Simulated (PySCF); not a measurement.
Gas-phase XPS of Cu(IH)(OH), computed

Compound: Cu(IH)(OH), C3H5CuN2O (singlet state).
Cartesian coordinates in Å at the PBE0-D3(BJ)/def2-SVP level; atoms count from 1:
```
atom  x, y, z in Å
Cu1    0.026   -0.162   -2.152
C2    -0.024   -0.046   -0.286
N3    -1.037   -0.377    0.552
C4    -0.732   -0.153    1.877
C5     0.531    0.344    1.889
N6     0.929    0.395    0.570
H7    -1.915   -0.745    0.212
H8    -1.420   -0.362    2.691
H9     1.165    0.656    2.715
H10    1.828    0.725    0.246
O11   -0.035   -0.312   -3.931
H12    0.798   -0.044   -4.332
```

Level of theory: PySCF, delta-SCF UKS SCAN, pcX-2 on the ionised atom (unc-x2c-TZVPall on a metal), pcseg-1 elsewhere, spin-free X2C. Vertical ΔSCF values, vacuum level as zero.

Question: What binding energy does each computed site have?

Answer: 
| atom(s) | environment | level | binding energy (eV) | 2p1/2 (eV) | above the level's lowest (eV) | count |
| --- | --- | --- | --- | --- | --- | --- |
| Cu1 | copper bonded to C and O | Cu 2p3/2 | 937.09 | 957.75 | 0.00 | 1 |
| O11 | oxygen bonded to Cu and H | O 1s | 535.06 | – | 0.00 | 1 |
| N3/N6 | nitrogen bonded to 2 C and H | N 1s | 406.82 | – | 0.00 | 2 |
| C4/C5 | carbon bonded to C, N and H | C 1s | 291.82 | – | +0.06 | 2 |
| C2 | carbon bonded to Cu and 2 N | C 1s | 291.76 | – | 0.00 | 1 |

The 2 C 1s values lie within 0.06 eV of each other; Gaussian lines of 0.5 eV full width would blend them into one maximum.

Question: What is the longest wavelength that can ionise C 1s of C4/C5 vertically?

Answer: λ = hc/E = 12398.42 eV Å / 291.82 eV = 42.487 Å.

Question: Express the binding energy of C 1s of C4/C5 in atomic units and per mole.

Answer: 291.82 eV = 10.7242 Eh = 28156 kJ/mol.

One atom of each set of topologically equivalent atoms was ionised and stands for the set; in this conformer not all members are related by symmetry, and their own values weren't computed. Spin contamination (⟨S²⟩ against 0.75 for a pure doublet) is marked for C 1s of C2 (0.98) and C 1s of C4/C5 (0.95), which makes these values less certain. The 2p values aren't plain energy differences: one relaxed spin-free 2p hole is combined with a matrix within the shell (ground-state 2p orbital-energy differences and spin–orbit coupling). 2p3/2, the mean of its two sublevels, lies a third of the splitting below the shell's mean and 2p1/2 two thirds above it; the statistical areas are 2:1. 2p1/2 minus 2p3/2 (ligand field included): Cu 20.66 eV. Satellites of the metal's 2p lines aren't described. Isolated species at its PBE0-D3(BJ)/def2-SVP geometry, gas phase. Metal 2p energies of this one-determinant scheme are less reliable than its 1s energies.

The PySCF run behind this (12 atoms in its input) took 2.5 min of wall time on one thread of Intel Xeon at 2.5 GHz, with a peak memory of 0.64 GiB. The host was shared with other jobs.
